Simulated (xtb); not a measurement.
xtb input (GFN1-xTB):

```bash
xtb mol.xyz --gfn 1 --sp --chrg 0 --uhf 1
```
mol.xyz:
```
3

C     -0.01841796    -0.01463781    -0.58537806
O      0.13896265     0.04111335     0.57449014
H     -1.00119339    -0.24107996    -1.08365280
```

End of the output:

```
         :::::::::::::::::::::::::::::::::::::::::::::::::::::
         ::                     SUMMARY                     ::
         :::::::::::::::::::::::::::::::::::::::::::::::::::::
         :: total energy              -7.233047908476 Eh    ::
         :: gradient norm              0.025378167488 Eh/a0 ::
         :: HOMO-LUMO gap              1.809518910643 eV    ::
         ::.................................................::
         :: SCC energy                -7.297969619037 Eh    ::
         :: -> electrostatic           0.028333546342 Eh    ::
         :: repulsion energy           0.065184282679 Eh    ::
         :: dispersion energy         -0.000262572118 Eh    ::
         :: halogen bond corr.         0.000000000000 Eh    ::
         :: add. restraining           0.000000000000 Eh    ::
         :: total charge              -0.000000000000 e     ::
         :::::::::::::::::::::::::::::::::::::::::::::::::::::

           -------------------------------------------------
          |                Property Printout                |
           -------------------------------------------------

    * Orbital Energies and Occupations

         #    Occupation            Energy/Eh            Energy/eV
      -------------------------------------------------------------
         1        2.0000           -0.8265089             -22.4905
         2        2.0000           -0.6659422             -18.1212
         3        2.0000           -0.6268556             -17.0576
         4        2.0000           -0.6154411             -16.7470
         5        2.0000           -0.5581866             -15.1890
         6        1.0000           -0.3642541              -9.9119 (HOMO)
         7                         -0.2977555              -8.1023 (LUMO)
         8                         -0.1299292              -3.5356
         9                          0.2306077               6.2752
        10                          0.7596692              20.6717
      -------------------------------------------------------------
                  HL-Gap            0.0664986 Eh            1.8095 eV
             Fermi-level           -0.3961126 Eh          -10.7788 eV

  Mulliken/CM5 charges         n(s)   n(p)   n(d)
     1C     0.31562  0.31194   1.187  2.497  0.000
     2O    -0.35841 -0.41034   1.735  4.624  0.000
     3H     0.04280  0.09840   0.957  0.000  0.000

Wiberg/Mayer (AO) data.
largest (>0.10) Wiberg bond orders for each atom

 ---------------------------------------------------------------------------
     #   Z sym  total        # sym  WBO       # sym  WBO       # sym  WBO
 ---------------------------------------------------------------------------
     1   6 C    3.155 --     2 O    2.180     3 H    0.976
     2   8 O    2.223 --     1 C    2.180
     3   1 H    1.019 --     1 C    0.976
Note: The following floating-point exceptions are signalling: IEEE_DENORMAL
normal termination of xtb
 ---------------------------------------------------------------------------

Topologies differ in total number of bonds
Writing topology from bond orders to xtbtopo.mol

 dipole moment from electron density (au)
     X       Y       Z
  -0.4478  -0.1141  -0.8330  total (Debye):    2.421

           -------------------------------------------------
          | TOTAL ENERGY               -7.233047908476 Eh   |
          | GRADIENT NORM               0.025378167488 Eh/α |
          | HOMO-LUMO GAP               1.809518910643 eV   |
           -------------------------------------------------

------------------------------------------------------------------------
------------------------------------------------------------------------
 total:
 SCF:
```
